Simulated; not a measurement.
Cost and result for the atomization energy of CH7NSSi2, SMILES `NC(=S)[SiH2][SiH3]` (12 atoms, 11 bonds).

```xyz
12

N     0.956    2.122    0.587
C     0.328    1.266   -0.220
S     0.443    1.294   -1.862
Si   -0.783   -0.092    0.495
Si   -0.235   -2.084   -0.591
H     1.544    2.840    0.190
H     0.860    2.071    1.587
H    -0.582   -0.178    1.977
H    -2.190    0.320    0.259
H    -0.765   -3.234    0.195
H     1.245   -2.201   -0.664
H    -0.821   -2.122   -1.952
```

Total charge 0; spin multiplicity 1. All single points use the PBE0-D4/def2-TZVP geometry. It is one conformer, not always the lowest. Program: an electronic-structure code. All runs use 4 threads of an Arm Neoverse V1 on a shared host. Times are those of one run each, without the atoms' runs, and a repeat can differ threefold. Electronic energies, without spin–orbit coupling; frozen cores. CCSD(T)/CBS adds CCSD(T) − MP2 in def2-TZVPP to the MP2 limit, and its time is that of the two runs behind it. T1 = 0.017. B3LYP takes the VWN-RPA correlation (the form of Gaussian; ORCA's B3LYP/G).

CCSD(T)/CBS is a level of theory with its own doubt, some kJ/mol a heavy atom from the limit and from the frozen cores, so smaller differences don't rank the functionals.

```csv
level,functions,wall time,atomization (kcal/mol),difference from CCSD(T)/CBS,per bond
PBE-D4/def2-TZVPP (with forces),286,3.6 s,953.7,16.7,1.5
BHLYP-D4/def2-TZVPP,286,4.8 s,914.9,-22.1,-2.0
CAM-B3LYP-D4/def2-TZVPP,286,5.5 s,940.2,3.2,0.3
CCSD(T)/def2-SVP,117,6.5 s,869.5,-67.5,-6.1
r2SCAN-D4/def2-TZVPP (with forces),286,7.5 s,940.3,3.3,0.3
B3LYP-D4/def2-TZVPP (with forces),286,7.5 s,940.7,3.7,0.3
r2SCANh-D4/def2-TZVPP,286,8 s,934.0,-3.0,-0.3
B97M-V/def2-TZVPP,286,12 s,945.0,8.0,0.7
ωB97X-V/def2-TZVPP,286,12 s,945.7,8.7,0.8
ωB97M-V/def2-TZVPP (with forces),286,17 s,941.4,4.4,0.4
MP2/def2-QZVPP,534,32 s,931.0,-6.0,-0.5
CCSD(T)/def2-TZVPP,286,3.8 min,907.5,-29.5,-2.7
CCSD(T)/CBS(def2),–,4.3 min,937.0,0.0,0.0
```

At CCSD(T), def2-SVP lies −67.5 kcal/mol from the extrapolated value and def2-TZVPP −29.5 kcal/mol: correlation converges slowly with the basis, and small sets miss more of it in the bonded molecule than in its fragments. The D4 term adds +12.6 kcal/mol with B3LYP and +6.7 kcal/mol with PBE0; it sums over pairs of atoms, weighted by their polarisabilities, and B3LYP, whose exchange is more repulsive, gets the larger term. In def2-TZVPP, CCSD(T) changes the Hartree–Fock value by +246.6 kcal/mol (the triples alone add +16.3 kcal/mol) and MP2 changes it by +252.6 kcal/mol; breaking electron pairs costs correlation energy, which Hartree–Fock lacks.
